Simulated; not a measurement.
The seaborgium ion Sg+, 105 electrons, occupied as [Hg] 5f14 6p5 6d4 7s2 (not the ground configuration).

All-electron calculation, scalar-relativistic Kohn-Sham, r2SCAN, spin-unpolarised, spherical densities, finite nucleus; meta-GGA in the generalised Kohn-Sham scheme; Fermi nuclear charge, rms radius 5.97 fm (estimated from 0.836 A^(1/3) + 0.57 fm). Program: a radial shooting solver on a logarithmic mesh with Libxc functionals.

Energy parts (Ry):
| part | energy |
|---|---|
| total | -80915.4324 |
| kinetic | 102519.2256 |
| electron-nucleus | -211466.4371 |
| Hartree | 29258.7538 |
| exchange-correlation | -1226.9746 |

Orbitals (lengths in bohr, moments of r in powers of bohr; r(max) is where P^2 peaks):
| orbital | occ. | eigenvalue (Ry) | r(max) | <r> |
|---|---|---|---|---|
| 1s | 2 | -12192.19 | 0.006074 | 0.01087 |
| 2s | 2 | -2420.542 | 0.03812 | 0.04557 |
| 2p | 6 | -1886.608 | 0.03432 | 0.04465 |
| 3s | 2 | -640.1088 | 0.1093 | 0.1183 |
| 3p | 6 | -495.9920 | 0.1160 | 0.1262 |
| 3d | 10 | -397.6544 | 0.09582 | 0.1160 |
| 4s | 2 | -177.9378 | 0.2424 | 0.2529 |
| 4p | 6 | -131.0777 | 0.2664 | 0.2792 |
| 4d | 10 | -93.42527 | 0.2690 | 0.2884 |
| 4f | 14 | -56.92404 | 0.2286 | 0.2763 |
| 5s | 2 | -43.90213 | 0.4887 | 0.5077 |
| 5p | 6 | -28.70716 | 0.5522 | 0.5803 |
| 5d | 10 | -15.38319 | 0.6104 | 0.6618 |
| 6s | 2 | -7.63929 | 0.9991 | 1.080 |
| 6p | 5 | -3.85737 | 1.212 | 1.357 |
| 5f | 14 | -3.11949 | 0.7015 | 0.8558 |
| 7s | 2 | -1.09620 | 2.416 | 2.737 |
| 6d | 4 | -0.94925 | 1.664 | 2.084 |

The highest occupied level is 6d at -12.915 eV. The density falls to 0.001 e/bohr^3 at r = 4.42 bohr. Summed over all electrons, <r^2> = 73.05 bohr^2, which gives a Langevin (diamagnetic) susceptibility term of -57.9 x 10^-6 cm^3/mol. The electron density at the nucleus is 2.34e+07 e/bohr^3 (large components only).

Timing: the calculation behind this took 0.23 s on one thread (processor not recorded).
